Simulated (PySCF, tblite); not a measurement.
Isomers of C6H9NSi. Method: GFN2-xTB as coded in tblite; computed harmonic values from a numerical Hessian at the method's own geometry, unscaled. This tight-binding method is rough: wavenumbers can miss measured ones by several per cent, in bad cases by 10 to 20. Modes of hydrogen on silicon can be 10 to 20 % off. One conformer each.

Electronic energies: PBE0/pcSseg-1 single points on the GFN2-xTB geometries (PySCF, gas phase).

| SMILES | electronic energy, lowest = 0 (kJ/mol) |
| --- | --- |
| [H]/N=C\C(=C)C#C[SiH2]C | 219.2 |
| C[SiH2][C@@H]1C=C[C@@H]1C#N | 170.3 |
| C1=C[SiH2]N(C2=CC2)C1 | 231.7 |
| [SiH3]Cc1ccccn1 | 0.0 |
| [H]/N=C(\C=C)CC#C[SiH3] | 271.1 |
| C=C/C=C(\C)[SiH2]C#N | 119.4 |

Problem. How do GFN2-xTB zero-point energies change the relative energies?

Solution. 
| SMILES | ZPE (kJ/mol) | of it from modes above 1550 cm⁻¹ | electronic (kJ/mol) | with ZPE, lowest = 0 (kJ/mol) | lowest mode (cm⁻¹) | rings |
| --- | --- | --- | --- | --- | --- | --- |
| [SiH3]Cc1ccccn1 | 333.5 | 169.0 | 0.0 | 0.0 | 43 | 1 |
| C=C/C=C(\C)[SiH2]C#N | 330.1 | 188.6 | 119.4 | 116.0 | 24 | 0 |
| C[SiH2][C@@H]1C=C[C@@H]1C#N | 333.1 | 178.1 | 170.3 | 169.9 | 63 | 1 |
| [H]/N=C\C(=C)C#C[SiH2]C | 327.3 | 189.5 | 219.2 | 213.0 | 12 | 0 |
| C1=C[SiH2]N(C2=CC2)C1 | 335.8 | 174.3 | 231.7 | 234.1 | 70 | 2 |
| [H]/N=C(\C=C)CC#C[SiH3] | 323.0 | 185.1 | 271.1 | 260.6 | 16 | 0 |

The zero-point energies span 12.8 kJ/mol, from `[H]/N=C(\C=C)CC#C[SiH3]` to `C1=C[SiH2]N(C2=CC2)C1`. The order is unchanged.

Problem. And how do the electronic energies of GFN2-xTB itself compare?

Solution. `[SiH3]Cc1ccccn1` 0.0; `C=C/C=C(\C)[SiH2]C#N` 260.8; `C[SiH2][C@@H]1C=C[C@@H]1C#N` 237.3; `[H]/N=C\C(=C)C#C[SiH2]C` 309.1; `C1=C[SiH2]N(C2=CC2)C1` 198.4; `[H]/N=C(\C=C)CC#C[SiH3]` 288.7 kJ/mol, lowest = 0. Against the energies above, taken from the same isomer `[SiH3]Cc1ccccn1`, the largest difference is 141.4 kJ/mol.

Problem. What do entropy and thermal enthalpy add at 298.15 K and 1 bar (rigid rotor, harmonic oscillator, one conformer each)?

Solution. 
```tsv
SMILES	point group	symmetry number	S (J/(mol K))	H − H(0) (kJ/mol)	ZPE + H − H(0) − TS (kJ/mol)
[SiH3]Cc1ccccn1	C1	1	382.3	24.85	244.4
C[SiH2][C@@H]1C=C[C@@H]1C#N	C1	1	401.6	27.90	241.2
C1=C[SiH2]N(C2=CC2)C1	Cs	1	381.4	25.52	247.6
```

Not tabulated: `C=C/C=C(\C)[SiH2]C#N` (lowest mode only 24 cm⁻¹); `[H]/N=C\C(=C)C#C[SiH2]C` (lowest mode only 12 cm⁻¹); `[H]/N=C(\C=C)CC#C[SiH3]` (lowest mode only 16 cm⁻¹).

Wall times with 17 atoms in the input, where recorded: PBE0/pcSseg-1 NMR shielding in PySCF (6 runs), 17 to 90 s each. They ran on one thread of various AMD EPYC, Arm Neoverse and Intel Xeon processors (where recorded). Some hosts were shared, so the times are rough.
